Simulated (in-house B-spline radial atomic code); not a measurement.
Orbital energies and mean radii along the 59-electron series, configuration 1s2 2s2 2p6 3s2 3p6 3d10 4s2 4p6 4d10 4f5/2(6) 4f7/2(7). The effective charge is n√(-2ε), a non-relativistic measure. Computed with a radial B-spline atomic code at the basis-set limit: Dirac-Hartree-Fock, jj configuration that fills j = l - 1/2 first, finite nuclei.

| ion | Z | energy of 4d5/2 (Eh) | mean radius of 4d5/2 (bohr) | energy of 4s1/2 (Eh) | mean radius of 4s1/2 (bohr) | energy of 4d3/2 (Eh) | mean radius of 4d3/2 (bohr) | energy of 4f5/2 (Eh) | mean radius of 4f5/2 (bohr) | effective charge of 4d5/2 |
| --- | --- | --- | --- | --- | --- | --- | --- | --- | --- | --- |
| Hg21+ | 80 | -32.498 | 0.44175 | -49.242 | 0.39666 | -33.345 | 0.43166 | -22.986 | 0.44357 | 32.248 |
| Tl22+ | 81 | -34.677 | 0.43242 | -52.086 | 0.38886 | -35.583 | 0.42239 | -24.906 | 0.43113 | 33.312 |
| Pb23+ | 82 | -36.922 | 0.42347 | -55.021 | 0.3813 | -37.89 | 0.41348 | -26.892 | 0.41946 | 34.373 |
| Bi24+ | 83 | -39.233 | 0.41487 | -58.047 | 0.37396 | -40.266 | 0.40492 | -28.945 | 0.40847 | 35.433 |
| Po25+ | 84 | -41.61 | 0.40661 | -61.164 | 0.36684 | -42.712 | 0.39668 | -31.065 | 0.39812 | 36.49 |
| At26+ | 85 | -44.053 | 0.39866 | -64.374 | 0.35991 | -45.226 | 0.38876 | -33.25 | 0.38833 | 37.546 |
| Rn27+ | 86 | -46.56 | 0.39101 | -67.676 | 0.35319 | -47.81 | 0.38114 | -35.501 | 0.37905 | 38.6 |
| Fr28+ | 87 | -49.133 | 0.38364 | -71.074 | 0.34665 | -50.463 | 0.37379 | -37.817 | 0.37026 | 39.652 |
| Ra29+ | 88 | -51.771 | 0.37655 | -74.568 | 0.34029 | -53.184 | 0.3667 | -40.198 | 0.36189 | 40.702 |
| Ac30+ | 89 | -54.474 | 0.3697 | -78.159 | 0.3341 | -55.975 | 0.35987 | -42.645 | 0.35393 | 41.751 |
| Th31+ | 90 | -57.242 | 0.3631 | -81.846 | 0.32808 | -58.835 | 0.35327 | -45.157 | 0.34634 | 42.799 |
| Pa32+ | 91 | ? | ? | ? | ? | ? | ? | ? | ? | ? |
| U33+ | 92 | -62.972 | 0.35056 | -89.522 | 0.3165 | -64.762 | 0.34073 | -50.375 | 0.33215 | 44.89 |
| Np34+ | 93 | ? | ? | ? | ? | ? | ? | ? | ? | ? |
| Pu35+ | 94 | -68.959 | 0.33885 | -97.608 | 0.30551 | -70.966 | 0.32901 | -55.851 | 0.31915 | 46.976 |
| Am36+ | 95 | -72.05 | 0.33328 | -101.81 | 0.30021 | -74.172 | 0.32343 | -58.687 | 0.31305 | 48.017 |
| Cm37+ | 96 | -75.205 | 0.32789 | -106.12 | 0.29503 | -77.447 | 0.31802 | -61.587 | 0.30719 | 49.057 |
| Bk38+ | 97 | -78.425 | 0.32266 | -110.54 | 0.28998 | -80.792 | 0.31278 | -64.551 | 0.30155 | 50.096 |
| Cf39+ | 98 | -81.709 | 0.3176 | -115.07 | 0.28506 | -84.207 | 0.3077 | -67.58 | 0.29613 | 51.134 |
| Es40+ | 99 | ? | ? | ? | ? | ? | ? | ? | ? | ? |
| Fm41+ | 100 | -88.47 | 0.30793 | -124.47 | 0.27553 | -91.248 | 0.29799 | -73.83 | 0.28586 | 53.207 |

**Question.** Fill in the row of Pa32+.

**Answer.** energy of 4d5/2 (Eh): -60.074; mean radius of 4d5/2 (bohr): 0.35672; energy of 4s1/2 (Eh): -85.636; mean radius of 4s1/2 (bohr): 0.32221; energy of 4d3/2 (Eh): -61.764; mean radius of 4d3/2 (bohr): 0.34689; energy of 4f5/2 (Eh): -47.733; mean radius of 4f5/2 (bohr): 0.33909; effective charge of 4d5/2: 43.845.

**Question.** Fill in the row of Np34+.

**Answer.** energy of 4d5/2 (Eh): -65.933; mean radius of 4d5/2 (bohr): 0.34461; energy of 4s1/2 (Eh): -93.516; mean radius of 4s1/2 (bohr): 0.31093; energy of 4d3/2 (Eh): -67.829; mean radius of 4d3/2 (bohr): 0.33478; energy of 4f5/2 (Eh): -53.081; mean radius of 4f5/2 (bohr): 0.32552; effective charge of 4d5/2: 45.933.

**Question.** Fill in the row of Es40+.

**Answer.** energy of 4d5/2 (Eh): -85.057; mean radius of 4d5/2 (bohr): 0.31269; energy of 4s1/2 (Eh): -119.71; mean radius of 4s1/2 (bohr): 0.28024; energy of 4d3/2 (Eh): -87.692; mean radius of 4d3/2 (bohr): 0.30278; energy of 4f5/2 (Eh): -70.673; mean radius of 4f5/2 (bohr): 0.2909; effective charge of 4d5/2: 52.171.

**Question.** How does the screening of 4d5/2 change?

**Answer.** Z less the effective charge goes from 47.75 at Z = 80 to 46.79 at Z = 100; as the effective charge is taken from the energy by the non-relativistic formula, relativistic binding enters this too.

Cost: 21 timed runs behind this took 0.56 to 3 s of wall time each (median 0.91 s), on one thread (processor not recorded).
